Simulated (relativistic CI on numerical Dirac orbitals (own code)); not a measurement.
One change at a time: Lv LXXIX

Base calculation: Dirac-Coulomb-Breit CI, KLI orbitals optimised for each configuration, model QED, unscaled Slater integrals.

Configuration list (outside the closed core [Ar] 3d10): 4s2 4p6 4d2, 4s2 4p6 4d 4f, 4s2 4p5 4d3, 4s2 4p5 4d2 4f, 4s 4p6 4d3, 4s 4p6 4d2 4f, 4s2 4p6 4f 5s, 4s2 4p6 4d 5s, 4s2 4p6 4d 5p, 4s2 4p6 4f2, 4s2 4p5 4f3, 4s 4p6 4f3, 4s2 4p6 4f 5p, 4s2 4p5 4f2 5p, 4s 4p6 4f2 5p. Double excitations out of closed p, d and f shells are left out; levels of such configurations are missing from the list, as are those of other unlisted configurations, and high levels can miss mixing partners.

The lowest level and the first level of each name with at least 55 % of one term (blank where a level has no safe partner in the second run):

```json
{"Level": "4s2 4p6 4d2 3F_2", "Base (eV)": "0.000", "Shift (eV)": "0.000"}
{"Level": "4s2 4p6 4d2 3P_0", "Base (eV)": "17.994", "Shift (eV)": "-0.527"}
{"Level": "4s2 4p6 4d2 3F_3", "Base (eV)": "189.912", "Shift (eV)": "+2.870"}
{"Level": "4s2 4p6 4d2 1G_4", "Base (eV)": "200.603", "Shift (eV)": "+3.275"}
{"Level": "4s2 4p6 4d2 3P_1", "Base (eV)": "200.697", "Shift (eV)": "+2.352"}
{"Level": "4s2 4p6 4d2 3F_4", "Base (eV)": "385.830", "Shift (eV)": "+5.807"}
{"Level": "4s2 4p6 4d2 1S_0", "Base (eV)": "410.230", "Shift (eV)": "+4.844"}
{"Level": "4s2 4p6 4d 4f 3H°_4", "Base (eV)": "565.071", "Shift (eV)": "+4.704"}
{"Level": "4s2 4p6 4d 4f 3H°_5", "Base (eV)": "643.120", "Shift (eV)": "+6.772"}
{"Level": "4s2 4p5 4d3 3I°_7", "Base (eV)": "714.915", "Shift (eV)": "+8.522"}
```

At this charge energies of transitions that change n are usually good to better than 1 %, and those within a shell (Δn = 0) to a few per cent.

(1) One thing was changed in a second run, which moved the levels as shown. Which?
A. configuration mixing switched off
B. P86 correlation estimate
C. QED terms removed
D. Breit term removed

Results:

(1) D. Breit term removed. The Breit term mainly narrows fine-structure intervals, so removing it widens them.

LS names give the leading component of a level, which can be under half, so a name can repeat, a term be missing and a line seem to break the LS rules.

Time and hardware: of two timed runs behind this, the shorter took 0.8 s of wall time and the longer 1.1 s, on one thread of Intel Xeon 6975P-C (Granite Rapids). The hosts were shared, so the times are rough.
